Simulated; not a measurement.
Reaction (redistribution): `FB1CC1` + `[SH][Al]([Cl])[Cl]` → `ClB1CC1` + `[F][Al]([SH])[Cl]`

Computed with an electronic-structure code on PBE0-D4/def2-TZVP structures; ΔE is electronic, products minus reactants. CCSD(T)/CBS adds triple-zeta CCSD(T) − MP2 to the extrapolated MP2 energy (def2 sets, frozen cores). DFT in def2-TZVPP. Each species was taken in one conformer, which may not be the lowest.

`FB1CC1`:

```xyz
8

F     1.157    0.953   -1.735
B     0.496    0.409   -0.744
C    -0.513    0.566    0.370
C     0.207   -0.818    0.089
H    -0.252    1.064    1.299
H    -1.578    0.605    0.162
H     0.905   -1.160    0.848
H    -0.422   -1.619   -0.289
```

`[SH][Al]([Cl])[Cl]`:

```xyz
5

S     0.582   -1.129   -1.161
Al   -0.038    0.518    0.088
Cl    0.322    2.459   -0.556
Cl   -0.982    0.187    1.911
H     0.116   -2.035   -0.282
```

`ClB1CC1`:

Cartesian coordinates in Å:
```
Cl -0.664 -1.090 2.319
B -0.233 -0.383 0.815
C -0.651 0.100 -0.557
C 0.834 0.201 -0.085
H -0.870 -0.612 -1.348
H -1.197 1.032 -0.669
H 1.554 -0.447 -0.577
H 1.226 1.197 0.102
```

`[F][Al]([SH])[Cl]`:

```xyz
5

F    -0.939   -0.606   -1.872
Al   -0.240   -0.352   -0.413
S     0.310    1.663    0.121
Cl    0.084   -1.967    0.851
H     0.786    1.261    1.313
```

Question: Is it downhill or uphill in electronic energy at CCSD(T)/CBS, and by how much? (Best estimate.)

Answer: The calculation gave: Uphill: ΔE = +3.2 kcal/mol.

Question: What do these levels give: LDA (SPW92), revPBE-D4, BHLYP-D4, ωB97M-V, PBE0, CAM-B3LYP, RPA@PBE/def2-TZVPP, SCS-MP2/def2-TZVPP, CCSD(T)/def2-TZVPP, HF/def2-QZVPP, HF/CBS(def2), CCSD/CBS(def2)? (Best estimate.)

Answer: Computed: LDA (SPW92) 4.0, revPBE-D4 3.1, BHLYP-D4 4.9, ωB97M-V 4.4, PBE0 4.2, CAM-B3LYP 4.1, RPA@PBE/def2-TZVPP 2.9, SCS-MP2/def2-TZVPP 2.8, CCSD(T)/def2-TZVPP 3.3, HF/def2-QZVPP 5.9, HF/CBS(def2) 5.9, CCSD/CBS(def2) 3.5 kcal/mol.

Largest T1 diagnostic among the species: 0.012.

In def2-TZVPP, CCSD(T) changes the Hartree–Fock value by −3.1 kcal/mol (the triples alone add −0.3 kcal/mol) and MP2 changes it by −3.8 kcal/mol. From PBE to PBE0 (25 % exact exchange), in def2-TZVPP and without D4, ΔE moves by +0.7 kcal/mol. At CCSD(T), def2-SVP lies +1.6 kcal/mol from the extrapolated value and def2-TZVPP +0.1 kcal/mol.

Wall-clock times of runs on species here (5 to 8 atoms): CCSD(T)/def2-SVP single point (4 runs), 0.65 to 2.4 s each; PBE-D4/def2-TZVPP single point (4 runs), 1.2 to 2.7 s each; BHLYP-D4/def2-TZVPP single point (4 runs), 1.6 to 2.9 s each; wB97M-V/def2-TZVPP single point (4 runs), 6 to 12 s each; PBE0-D4/def2-TZVP relaxation (4 runs), 8.5 to 22 s each; PBE0-D4/def2-TZVP vibrational analysis (4 runs), 32 s to 1.8 min each. They ran on 2 to 4 threads of Arm Neoverse V1 or Arm Neoverse V2 (where recorded). Some hosts were shared, and the program was a development build.
